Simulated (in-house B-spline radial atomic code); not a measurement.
The outermost shell (largest non-relativistic mean radius) with and without relativity; Dirac values are averaged over j. Computed with a radial B-spline atomic code at the basis-set limit: non-relativistic Hartree-Fock and Dirac-Hartree-Fock, averages of the configuration (point nuclei without relativity, finite nuclei with it).

For ions that NIST doesn't list, the configuration is carried over from the isoelectronic series.

| ion | configuration | outermost shell | radius non-relativistic (bohr) | radius Dirac (bohr) | radius change (%) | level non-relativistic (eV) | level Dirac (eV) | spin-orbit splitting (eV) |
| --- | --- | --- | --- | --- | --- | --- | --- | --- |
| O+ | [He] 2s2 2p3 | 2p | 1.0965 | 1.0964 | -0.011061 | -33.857 | -33.849 | 0.042834 |
| Sn+ | [Kr] 4d10 5s2 5p1 | 5p | 2.9727 | 2.9437 | -0.97456 | -13.810 | -13.832 | 0.5219 |
| Hf+ | [Xe] 4f14 5d1 6s2 | 6s | 3.5096 | 3.263 | -7.027 | -12.526 | -13.573 | - |
| Fm+ | [Rn] 5f12 7s1 | 7s | 4.3993 | 3.7005 | -15.883 | -9.698 | -11.617 | - |
| Ds+ | [Rn] 5f14 6d7 7s2 | 7s | 3.264 | 2.499 | -23.438 | -13.720 | -19.799 | - |

Run times: 10 timed runs behind this needed 0.03 to 2.3 s of wall time each (median 0.52 s), on one thread (processor not recorded).
